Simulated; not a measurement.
Reactions of CH$_{5}$ClOSeSi, SMILES `OC[SiH](Cl)[SeH]`.

Program: an electronic-structure code. Geometries: PBE0-D4/def2-TZVP. ΔE: electronic, gas phase. CCSD(T)/CBS adds triple-zeta CCSD(T) − MP2 to the extrapolated MP2 energy (def2 sets, frozen cores). This one scheme is used for every species. DFT in def2-TZVPP. Open shells (•) are unrestricted, without spin–orbit coupling. For Br, Ge, Se outer-core shells are correlated without core-valence functions, which leaves a few kJ/mol of doubt a bond. Scalar relativity is left out up to krypton. Each species was taken in one conformer, which may not be the lowest.

| reaction | ωB97X-V (kcal/mol) | CCSD(T)/CBS(def2) (kcal/mol) |
| --- | --- | --- |
| `OC[SiH](Cl)[SeH]` + `B[CH2][GeH3]` → `B[CH2][GeH2][SeH]` + `OC[SiH2]Cl` | 0.3 | 0.7 |
| `OC[SiH](Cl)[SeH]` + H₂ → `OC[SiH2][SeH]` + HCl | 19.0 | 19.6 |
| `OC[SiH](Cl)[SeH]` + `C[O][GeH]([F])[Cl]` → `C[O][Ge]([F])([Cl])[SeH]` + `OC[SiH2]Cl` | -1.0 | -0.4 |
| `OC[SiH](Cl)[SeH]` + H₂ → `C[SiH](Cl)[SeH]` + H₂O | -32.4 | -34.5 |
| `OC[SiH](Cl)[SeH]` + H₂S → `OC[SiH](S)Cl` + H₂Se | -1.2 | -0.3 |
| `OC[SiH](Cl)[SeH]` + `CC(N)=O` → `NC(=O)C[SeH]` + `OC[SiH2]Cl` | 25.0 | 25.6 |
| `OC[SiH](Cl)[SeH]` + `C=CBr` → `OC/C=C/Br` + `Cl[SiH2][SeH]` | 3.1 | 3.4 |
| `OC[SiH](Cl)[SeH]` → `[CH2]O`• + `Cl[SiH][SeH]`• | 80.7 | 81.8 |
| `OC[SiH](Cl)[SeH]` + H₂ → `Cl[SiH2][SeH]` + CH₃OH | -6.5 | -6.1 |
| `OC[SiH](Cl)[SeH]` + `C=N` → `C=NCO` + `Cl[SiH2][SeH]` | 4.5 | 5.4 |

Largest T1 diagnostic: 0.016, for `[CH2]O`•.

Wall times of runs on species here (2 to 11 atoms): PBE0-D4/def2-TZVPP single point (24 runs), 0.05 to 5.5 s each on 2 to 4 threads, plus one NVIDIA H100 GPU for one of the runs; PBE0-D4/def2-TZVP vibrational analysis (22 runs), 0.15 s to 4.2 min each on 2 to 4 threads. They ran on various AMD EPYC, Arm Neoverse and Intel Xeon processors (where recorded). Some hosts and some GPUs were shared, so the times are rough. The program was a development build.
